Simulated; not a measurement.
Consider the ligand exchange at the Si–C bond: `C=C(C)[SiH2]F` + `S[SiH2]Cl` → `F[SiH2]S[SiH2]Cl` + `C=CC`.

Isolated molecules relaxed with PBE0-D4/def2-TZVP; ΔE leaves out vibrations. CCSD(T)/CBS is the MP2 limit (def2-TZVPP, def2-QZVPP) plus CCSD(T) − MP2 in def2-TZVPP, frozen cores. Functionals use def2-TZVPP. One conformer a species, not always the lowest.

| level | ΔE (kJ/mol) |
| --- | --- |
| PBE0-D4 | -69.7 |
| ωB97M-V | -67.2 |
| PBE | -67.5 |
| r2SCAN | -69.0 |
| MP2/def2-TZVPP | -68.3 |
| SCS-MP2/def2-TZVPP | -65.7 |
| CCSD/def2-TZVPP | -63.7 |
| SCS-MP2/def2-QZVPP | -67.9 |

**Question.** What does CCSD(T)/CBS give? (Best estimate.)

**Answer.** The program gave: -68.2 kJ/mol. The listed levels differ from it by -1.5, 1.0, 0.7, -0.8, -0.1, 2.5, 4.5, 0.3 kJ/mol.

Largest T1 diagnostic among the species: 0.011.

CCSD(T)/CBS has its own doubt, a few kJ/mol and more with outer-core shells, so smaller differences from it don't rank the levels.

Wall times of runs on species here: PBE0-D4/def2-TZVP vibrational analysis (2 runs), 38 to 44 s each. They ran on 2 threads (processor not recorded). Development build of the program.
